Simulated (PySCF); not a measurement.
Intended: C₅H₇ (SMILES [CH-]1CC12CC2), charge -1, singlet, at a GFN2-xTB geometry, HF/3-21G (PySCF).

PySCF was given this input:
```python
from pyscf import gto, scf

mol = gto.M(
    atom='''
C    -0.015810    0.126627    0.058519
C    -0.094457    0.809723    1.367089
C    -0.020357   -0.717185    1.283719
C     0.753422   -0.009502   -1.220116
C    -0.764681    0.032123   -1.222085
H     0.909698    1.234616    1.647345
H    -0.922479   -1.296167    1.510828
H     0.885628   -1.316441    1.478104
H     1.228673   -0.953789   -1.486837
H     1.282636    0.849501   -1.628561
H    -1.290888   -0.885119   -1.485429
H    -1.241968    0.916680   -1.638206
''',
    basis='3-21g',
    charge=-1,
    spin=2,
    verbose=4,
)

mf = scf.UHF(mol)
mf.kernel()
```

The log (banner, timings and long lists left out):

```
PySCF version 2.14.0

[INPUT] verbose = 4
[INPUT] num. atoms = 12
[INPUT] num. electrons = 38
[INPUT] charge = -1
[INPUT] spin (= nelec alpha-beta = 2S) = 2
[INPUT] symmetry False subgroup None
[INPUT] Mole.unit = angstrom
[INPUT] Symbol           X                Y                Z      unit          X                Y                Z       unit  Magmom
[INPUT]  1 C     -0.015810000000   0.126627000000   0.058519000000 AA   -0.029876570029   0.239290349975   0.110584883083 Bohr   0.0
[INPUT]  2 C     -0.094457000000   0.809723000000   1.367089000000 AA   -0.178497860548   1.530154706761   2.583423797906 Bohr   0.0
[INPUT]  3 C     -0.020357000000  -0.717185000000   1.283719000000 AA   -0.038469154718  -1.355283230646   2.425877330901 Bohr   0.0
[INPUT]  4 C      0.753422000000  -0.009502000000  -1.220116000000 AA    1.423761236222  -0.017956177636  -2.305685080200 Bohr   0.0
[INPUT]  5 C     -0.764681000000   0.032123000000  -1.222085000000 AA   -1.445037662659   0.060703672299  -2.309405950939 Bohr   0.0
[INPUT]  6 H      0.909698000000   1.234616000000   1.647345000000 AA    1.719080076065   2.333086109006   3.113030882672 Bohr   0.0
[INPUT]  7 H     -0.922479000000  -1.296167000000   1.510828000000 AA   -1.743232665663  -2.449400641699   2.855051141324 Bohr   0.0
[INPUT]  8 H      0.885628000000  -1.316441000000   1.478104000000 AA    1.673594368246  -2.487712949149   2.793211743624 Bohr   0.0
[INPUT]  9 H      1.228673000000  -0.953789000000  -1.486837000000 AA    2.321855466648  -1.802399990623  -2.809714721870 Bohr   0.0
[INPUT] 10 H      1.282636000000   0.849501000000  -1.628561000000 AA    2.423830757508   1.605324232544  -3.077534267148 Bohr   0.0
[INPUT] 11 H     -1.290888000000  -0.885119000000  -1.485429000000 AA   -2.439424777488  -1.672632497649  -2.807053987487 Bohr   0.0
[INPUT] 12 H     -1.241968000000   0.916680000000  -1.638206000000 AA   -2.346979375474   1.732274143866  -3.095760675619 Bohr   0.0

nuclear repulsion = 161.065606628595
number of shells = 39
number of NR pGTOs = 96
number of NR cGTOs = 59
basis = 3-21g
ecp = {}

******** <class 'pyscf.scf.uhf.UHF'> ********
method = UHF
initial guess = minao
damping factor = 0
level_shift factor = 0
DIIS = <class 'pyscf.scf.diis.CDIIS'>
diis_start_cycle = 1
diis_space = 8
diis_damp = 0
SCF conv_tol = 1e-09
SCF conv_tol_grad = None
SCF max_cycles = 50
direct_scf = True
direct_scf_tol = 1e-13
number electrons alpha = 20  beta = 18
Set gradient conv threshold to 3.16228e-05
init E= -193.430155516361

cycle= 1 E= -191.852098347503  delta_E= 1.58  |g|= 0.234  |ddm|= 4.32
cycle= 2 E= -191.905833056376  delta_E= -0.0537  |g|= 0.0778  |ddm|=  0.5
cycle= 3 E= -191.915971583391  delta_E= -0.0101  |g|= 0.0307  |ddm|= 0.29
cycle= 4 E= -191.91777272027  delta_E= -0.0018  |g|= 0.018  |ddm|= 0.179
cycle= 5 E= -191.918642117231  delta_E= -0.000869  |g|= 0.00845  |ddm|= 0.196
cycle= 6 E= -191.918944115801  delta_E= -0.000302  |g|= 0.00521  |ddm|= 0.185
cycle= 7 E= -191.919061934581  delta_E= -0.000118  |g|= 0.00317  |ddm|= 0.125
cycle= 8 E= -191.919144532108  delta_E= -8.26e-05  |g|= 0.00207  |ddm|= 0.143
cycle= 9 E= -191.919181811371  delta_E= -3.73e-05  |g|= 0.00138  |ddm|=  0.1
cycle= 10 E= -191.919201726467  delta_E= -1.99e-05  |g|= 0.000877  |ddm|= 0.0821
cycle= 11 E= -191.919211568336  delta_E= -9.84e-06  |g|= 0.000424  |ddm|= 0.0769
cycle= 12 E= -191.919213256513  delta_E= -1.69e-06  |g|= 0.000237  |ddm|= 0.0308
cycle= 13 E= -191.91921368391  delta_E= -4.27e-07  |g|= 0.000164  |ddm|= 0.00985
cycle= 14 E= -191.919213901036  delta_E= -2.17e-07  |g|= 0.000134  |ddm|= 0.00479
cycle= 15 E= -191.919214157302  delta_E= -2.56e-07  |g|= 0.000109  |ddm|= 0.00706
cycle= 16 E= -191.919214372934  delta_E= -2.16e-07  |g|= 9.05e-05  |ddm|= 0.00657
cycle= 17 E= -191.919214589473  delta_E= -2.17e-07  |g|= 6.75e-05  |ddm|= 0.00839
cycle= 18 E= -191.919214775082  delta_E= -1.86e-07  |g|= 3.97e-05  |ddm|= 0.0116
cycle= 19 E= -191.919214822673  delta_E= -4.76e-08  |g|= 1.97e-05  |ddm|= 0.00676
cycle= 20 E= -191.919214828774  delta_E= -6.1e-09  |g|= 1.06e-05  |ddm|= 0.00216
cycle= 21 E= -191.919214829907  delta_E= -1.13e-09  |g|= 5.82e-06  |ddm|= 0.00076
cycle= 22 E= -191.91921483017  delta_E= -2.63e-10  |g|= 2.89e-06  |ddm|= 0.000352
Extra cycle  E= -191.919214830189  delta_E= -1.9e-11  |g|= 2.05e-06  |ddm|= 2.7e-05
converged SCF energy = -191.919214830189  <S^2> = 2.0264147  2S+1 = 3.0175584
```

### Question
Why isn't this the intended calculation, and what should change?

### Answer
The spin was typed as 2, another state of the same parity. The run ends without an error, but with the wrong result: -191.91921 Eh against -192.11256 Eh for the correct input (121.3 kcal/mol). Signs: electrons (alpha, beta) 20, 18 in place of 19, 19; <S^2> 2.03 in place of 0.00. Mend: spin=0.
```diff
     charge=-1,
-    spin=2,
+    spin=0,
 )
-mf = scf.UHF(mol)
+mf = scf.RHF(mol)
 mf.kernel()
```
